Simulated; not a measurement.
Reaction (ligand exchange at the Al–N bond): `[CH3][Al]([CH3])[NH2]` + `N=C=O` → `[CH3][Al]([CH3])[N]=C=O` + NH₃

Isolated molecules relaxed with PBE0-D4/def2-TZVP; ΔE leaves out vibrations. CCSD(T)/CBS is the MP2 limit (def2-TZVPP, def2-QZVPP) plus CCSD(T) − MP2 in def2-TZVPP, frozen cores. This one scheme is used for every species. Functionals use def2-TZVPP. Each species was taken in one conformer, which may not be the lowest.

`[CH3][Al]([CH3])[NH2]`:

```xyz
12

C    -0.422   -1.794   -0.367
Al    0.156    0.018    0.081
C    -0.924    1.610   -0.263
N     1.750    0.234    0.829
H     0.344   -2.545   -0.160
H    -1.317   -2.072    0.201
H    -0.690   -1.876   -1.425
H    -0.776    1.966   -1.288
H    -0.669    2.439    0.403
H    -1.994    1.410   -0.153
H     2.144    1.119    1.107
H     2.397   -0.509    1.035
```

`N=C=O`:

```xyz
4

N    -0.085   -0.229   -0.726
C    -0.212    0.194    0.399
O    -0.469    0.624    1.446
H     0.766   -0.589   -1.119
```

`[CH3][Al]([CH3])[N]=C=O`:

```xyz
12

C     1.356    0.419    1.383
Al    0.082    0.012   -0.025
C     0.451   -0.200   -1.919
N    -1.617   -0.194    0.480
C    -2.754   -0.331    0.816
O    -3.867   -0.465    1.146
H     1.406   -0.402    2.107
H     1.047    1.306    1.945
H     2.367    0.593    1.006
H    -0.119    0.526   -2.508
H     1.508   -0.075   -2.164
H     0.139   -1.190   -2.267
```

NH₃:

Z-matrix (Å, degrees):
```
N
H 1 1.013
H 1 1.013 2 107.1
H 1 1.013 2 107.1 3 -114.5
```

```tsv
level	ΔE (kcal/mol)
r2SCANh-D4	-14.3
HF/def2-SVP	-19.4
CCSD/def2-TZVPP	-15.0
HF/CBS(def2)	-17.6
```

Task: What does CCSD(T)/CBS give? (Best estimate.)

Result: Computed: -14.5 kcal/mol. The listed levels differ from it by 0.2, -4.9, -0.5, -3.1 kcal/mol.

Largest T1 diagnostic among the species: 0.018.

From r2SCAN to r2SCAN0 (25 % exact exchange), in def2-TZVPP and without D4, ΔE moves by −0.9 kcal/mol. Leaving LDA and LC-ωPBE aside and taking each functional with its dispersion term where it has one, the values, not all of them listed here, spread over 3.0 kcal/mol, from BHLYP-D4 to PBE-D4. LDA lies +1.1 kcal/mol from PBE without D4.

CCSD(T)/CBS has its own doubt, a few kJ/mol and more with outer-core shells, so smaller differences from it don't rank the levels.

Wall-clock times of runs on species here (4 to 12 atoms): LC-wPBE/def2-TZVPP single point (2 runs), 0.75 to 2.2 s each on 2 to 4 threads; PBE0-D4/def2-TZVPP single point (4 runs), 0.46 to 2.8 s each on 2 to 4 threads; BHLYP-D4/def2-TZVPP single point (4 runs), 0.97 to 2.9 s each on 2 to 4 threads; PBE0-D4/def2-TZVP relaxation (4 runs), 2.4 to 58 s each on 2 to 4 threads; MP2/def2-QZVPP single point (2 runs), 17 to 22 s each on 4 threads; PBE0-D4/def2-TZVP vibrational analysis (4 runs), 7.5 s to 2.7 min each on 2 to 4 threads. They ran on AMD EPYC 7R13 or Arm Neoverse V1 (where recorded). Some hosts were shared with other jobs. The program was a development build.
